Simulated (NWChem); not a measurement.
System meant: BAsH$_{6}$; SMILES of its parts B.[AsH3]

Input file for NWChem:

```
start job
memory heap 200 mb stack 900 mb global 1100 mb
geometry units angstroms noautoz
  B      0.000000     0.000000    -1.695392
  H      0.885400     0.793820    -1.963250
  H      0.244768    -1.163689    -1.963250
  H     -1.130168     0.369869    -1.963250
  As     0.000000     0.000000     0.355430
  H      1.256448    -0.415688     1.082928
  H     -0.988220    -0.880272     1.082928
  H     -0.268228     1.295960     1.082928
end
basis spherical
  * library def2-svp
end
dft
  odft
  mult 2
  xc b3lyp
  iterations 150
  mulliken
end
task dft energy
```

End of the output:

```
 Summary of "ao basis" -> "" (spherical)
 ------------------------------------------------------------------------------
       Tag                 Description            Shells   Functions and Types
 ---------------- ------------------------------  ------  ---------------------
 *                          def2-svp                  on all atoms

                                 NWChem DFT Module
                                 -----------------

 Summary of "ao basis" -> "ao basis" (spherical)
 ------------------------------------------------------------------------------
       Tag                 Description            Shells   Functions and Types
 ---------------- ------------------------------  ------  ---------------------
 B                          def2-svp                 6       14   3s2p1d
 H                          def2-svp                 3        5   2s1p
 As                         def2-svp                12       32   5s4p3d

 Summary of "ao basis" -> "ao basis" (spherical)
 ------------------------------------------------------------------------------
       Tag                 Description            Shells   Functions and Types
 ---------------- ------------------------------  ------  ---------------------
 B                          def2-svp                 6       14   3s2p1d
 H                          def2-svp                 3        5   2s1p
 As                         def2-svp                12       32   5s4p3d

      Symmetry analysis of basis
      --------------------------

        a          28
        e+         24
        e-         24

  Rotation of axis
  number of electrons :                   44
  multiplicity        :                    2
 ------------------------------------------------------------------------
  no. of electrons and multiplicity not compatible                  44
 ------------------------------------------------------------------------
 ------------------------------------------------------------------------
  current input line :
    23: task dft energy
 ------------------------------------------------------------------------
 ------------------------------------------------------------------------
 There is an error in the input file
 ------------------------------------------------------------------------
 For more information see the NWChem manual at https://nwchemgit.github.io

0: no. of electrons and multiplicity not compatible:Received an Error in Communication
```

### Question
What is wrong, and how is it mended?

### Answer
The program refused the input. Cause: the multiplicity doesn't fit the number of electrons (an even count wants an odd multiplicity, and the reverse). This input runs:
```
start job
memory heap 200 mb stack 900 mb global 1100 mb
geometry units angstroms noautoz
  B      0.000000     0.000000    -1.695392
  H      0.885400     0.793820    -1.963250
  H      0.244768    -1.163689    -1.963250
  H     -1.130168     0.369869    -1.963250
  As     0.000000     0.000000     0.355430
  H      1.256448    -0.415688     1.082928
  H     -0.988220    -0.880272     1.082928
  H     -0.268228     1.295960     1.082928
end
basis spherical
  B library def2-svp
  H library def2-svp
  As library def2-svp
end
dft
  xc b3lyp
  iterations 150
  mulliken
end
task dft energy
```
It converges to -2264.04536 Ha (B3LYP/def2-SVP).
